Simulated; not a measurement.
Correlation energies from several functionals, in hartree. Species: Bh [Rn] 5f14 6d5 7s2; Li+ [He]; Zr4+ [Kr]. Calculated with a radial shooting solver on a logarithmic mesh with Libxc functionals: non-relativistic Kohn-Sham, exchange-only PBE, spin-polarised, spherical densities, point nucleus. Every spin shell is full or empty, so the densities are truly spherical. Functionals are evaluated on that one density, not self-consistently.

functional       Bh        Li+     Zr4+
PW92        -11.538   -0.13402  -3.4733
VWN5        -11.583   -0.13467  -3.4889
Wigner      -5.7068   -0.10132  -1.9382
Chachiyo    -11.420   -0.13077  -3.4268
LYP         -5.9036  -0.047703  -1.8257
P86         -7.8051  -0.044514  -2.1129
OP (B88)    -5.8145  -0.060356  -1.7757
TPSS        -6.9674  -0.045125  -1.8571
revTPSS     -7.0176  -0.047865  -1.8812
r2SCAN      -7.0489  -0.040187  -1.8590
B95         -8.7225  -0.049834  -2.2730
Tao-Mo      -6.8496  -0.030572  -1.7766

Time and hardware: 3 timed runs behind this took 0.1 to 0.52 s of wall time each, on one thread (processor not recorded).
